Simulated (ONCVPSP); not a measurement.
## Building the ONCV potential for Al (PBEsol, non-relativistic).

```
Element                 : aluminium
Generator               : ONCVPSP 4.0.1
Type                    : optimised norm-conserving Vanderbilt (ONCV)
Functional              : PBEsol
Relativity              : non-relativistic
Frozen core             : [Ne]
Valence charge          : 3
Reference configuration : 3s2 3p1
Partial waves           : 3s: rc 1.55 bohr, ncon 4, nbas 7, qcut 5.2 1/bohr, 2 projectors, debl 3.6 Ha; 3p: rc 2.05 bohr, ncon 4, nbas 7, qcut 4.9 1/bohr, 1 projector; d scattering state at 0.09 Ha: rc 2.15 bohr, ncon 4, nbas 8, qcut 3.7 1/bohr, 2 projectors, debl 1 Ha
Local potential         : polynomial inside 1.20 bohr (lpopt 5, dvloc0 4 Ha)
Core correction         : polynomial model core, fcfact 0.2
```

All-electron outer shells of the reference configuration (PBEsol, non-relativistic, ld1.x):

| shell | level (eV) | outermost node (bohr) | outermost maximum (bohr) |
| --- | --- | --- | --- |
| 2s | -107.40 | 0.17 | 0.50 |
| 2p | -69.58 | – | 0.43 |
| 3s | -7.69 | 0.80 | 2.09 |
| 3p | -2.70 | 0.82 | 2.64 |

Task: Does this generation succeed?

Result: No. ONCVPSP 4.0.1 stopped with "optimize: ERROR ps0norm > uunorm, code will stop": the continuity conditions at rc already need more norm inside rc than the all-electron wave has, so norm conservation cannot be met. It happened in the s channel.

Timing: the ONCVPSP run behind this lasted 0.29 s of wall time on one thread (processor not recorded).
